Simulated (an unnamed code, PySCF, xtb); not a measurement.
Reaction R1 + R2 → 2 P1, each structure at its B3LYP-D3(BJ)/def2-SVP stationary point, reached from a drawn start (curvature not checked).
R1: F6W (SMILES [F][W]([F])([F])([F])([F])[F]), charge 0, multiplicity 1.
R2, F2O2W (SMILES [O][W]([O])([F])[F]) (charge 0, multiplicity 1):
```xyz
5

W     -0.0031     0.0080     0.0045
O     -0.9698    -1.2049    -0.7004
O      1.6124    -0.4663    -0.2558
F     -0.3304     0.0460     1.8418
F     -0.3093     1.6172    -0.8902
```
P1, F4OW (SMILES [O][W]([F])([F])([F])[F]) (charge 0, multiplicity 1):
```xyz
6

W      0.014     0.041     0.000
O      0.571     1.629     0.016
F      1.300    -0.915    -0.950
F      0.742    -0.744     1.525
F     -1.592     0.080     0.942
F     -1.035    -0.091    -1.533
```

| level | reaction energy (kcal/mol) |
|---|---|
| GFN1-xTB | -1.41 |
| GFN2-xTB | -5.46 |
| HF/def2-SVP | -24.84 |
| HF/def2-TZVPP | -22.41 |
| PBE/def2-TZVPP | -14.53 |
| PBE-D3(BJ)/def2-TZVPP | -14.48 |
| PBE-D4/def2-TZVPP | -14.47 |
| BLYP-D3(BJ)/def2-TZVPP | -14.45 |
| r2SCAN/def2-TZVPP | -15.46 |
| r2SCAN-D4/def2-TZVPP | -15.45 |
| B3LYP-D3(BJ)/def2-TZVPP | -16.48 |
| M06-2X/def2-TZVPP | -20.10 |
| wB97X-V/def2-TZVPP | -17.86 |
| MP2/def2-SVP | -21.37 |
| MP2/CBS(def2-TZVPP, def2-QZVPP) | -20.88 |
| SCS-MP2/def2-SVP | -22.10 |
| SCS-MP2/def2-TZVPP | -20.82 |
| CCSD/def2-SVP | -22.06 |
| CCSD/def2-TZVPP | -20.40 |
| MP2/CBS(def2-TZVPP, def2-QZVPP) + ΔCCSD(T)/def2-TZVPP | -19.10 |

P less R. No zero-point or thermal terms; singlets are restricted closed shells; no spin–orbit coupling. The spin states of the d-block species are the ones drawn and need not be the lowest.

Frozen-core correlation throughout. CBS: X⁻³ extrapolation of the correlation energy, Hartree–Fock from the larger set.

The values were computed with the unnamed code; PySCF for M06-2X and the D3/D4 terms; xtb for the GFN methods. All values are computed, each at the level named. Elements past Kr take the def2 small-core potentials, without spin–orbit coupling.
